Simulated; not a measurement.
`[F][GeH2][C](F)(F)F` and `CNCC(F)(F)F` differ in one atom or group.

PBE0-D4/def2-TZVP geometries, multiplicity 1. Each molecule was computed in one conformer, which needn't be the lowest.

Scalar relativity is left out up to krypton.

```csv
property,`[F][GeH2][C](F)(F)F`
HOMO–LUMO gap (B3LYP/def2-TZVPP) / eV,8.54
HOMO–LUMO gap (ωB97M-V/def2-TZVPP) / eV,13.18
size of the dipole moment (PBE/def2-TZVPP) / D,2.14
size of the dipole moment (ωB97M-V/def2-TZVPP) / D,2.42
LUMO energy (ωB97M-V/def2-TZVPP) / eV,1.37
zero-point energy (PBE0-D4/def2-TZVP) / kJ/mol,84.6
```

(1) What does the change do to each property? (An estimate is asked.)

## Answers

(1) The program gave:
```tsv
property	`CNCC(F)(F)F`	shift
HOMO–LUMO gap (B3LYP/def2-TZVPP) / eV	7.47	-1.07
HOMO–LUMO gap (ωB97M-V/def2-TZVPP) / eV	11.88	-1.30
size of the dipole moment (PBE/def2-TZVPP) / D	2.56	0.42
size of the dipole moment (ωB97M-V/def2-TZVPP) / D	2.77	0.35
LUMO energy (ωB97M-V/def2-TZVPP) / eV	2.44	1.07
zero-point energy (PBE0-D4/def2-TZVP) / kJ/mol	259.0	174.4
```

With PBE0 the HOMO rises by 2.50 eV and the LUMO rises by 1.52 eV, so the gap narrows by about 0.98 eV. PBE moves the HOMO by 2.41 eV and ωB97M-V by 2.37 eV. The zero-point energy changes by 174.4 kJ/mol with +15 modes. Dipoles are sizes alone; their direction can turn.

B3LYP here is the variant with VWN-RPA as its local correlation; programs differ in this.

Positive LUMOs are unbound, so they and the gaps depend on the basis.

Wall-clock times of runs on species here (8 to 13 atoms): PBE0-D4/def2-TZVPP single point (2 runs), 1.8 to 2.8 s each on 2 to 4 threads, plus one NVIDIA H100 GPU for one of the runs; PBE0-D4/def2-TZVP vibrational analysis (2 runs), 1.7 to 2.3 min each on 2 to 4 threads, plus one NVIDIA H100 GPU for one of the runs. They ran on AMD EPYC 7R13 or Arm Neoverse V1. The hosts and some GPUs were shared with other jobs. The program was a development build.
